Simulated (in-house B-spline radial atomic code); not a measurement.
A run on B⁻ that did not converge. Method: non-relativistic wB97X, spin-polarised, spherical fractional occupations, point nucleus; computed with an all-electron radial atomic-structure program (B-spline basis).

Command:
```bash
python run_scf.py task.json out
```
Settings:
```
Z                5
configuration    [He] 2s2 2p2
hamiltonian      nr
method           wb97x
spin_polarised   True
```

First and last ten iterations of the last attempt (damped for 15 steps, keeping 80 % of the old Fock matrix, then DIIS):
```
 iter        energy (Eh)    residual
    1         -24.143906    9.78e-02
    2         -24.520297    3.28e-02
    3         -24.551283    2.28e-02
    4         -24.567717    1.72e-02
    5         -24.576691    1.30e-02
    6         -24.581768    9.71e-03
    7         -24.584785    7.17e-03
    8         -24.586732    5.41e-03
    9         -24.588589    5.15e-03
   10         -24.568888    1.32e-02
  111         -24.592814    6.86e-04
  112         -24.592864    5.09e-04
  113         -24.592828    6.63e-04
  114         -24.592822    5.03e-04
  115         -24.592834    9.88e-04
  116         -24.592837    7.66e-04
  117         -24.592845    8.51e-04
  118         -24.592822    7.99e-04
  119         -24.592861    4.43e-04
  120         -24.592863    8.31e-04
 not converged after 120 iterations
```

The smallest residual met was 2.7e-04; the threshold is about 1e-07. No energy from this run should be used.

The run behind this lasted 1.3 s of wall time on one thread (processor not recorded).
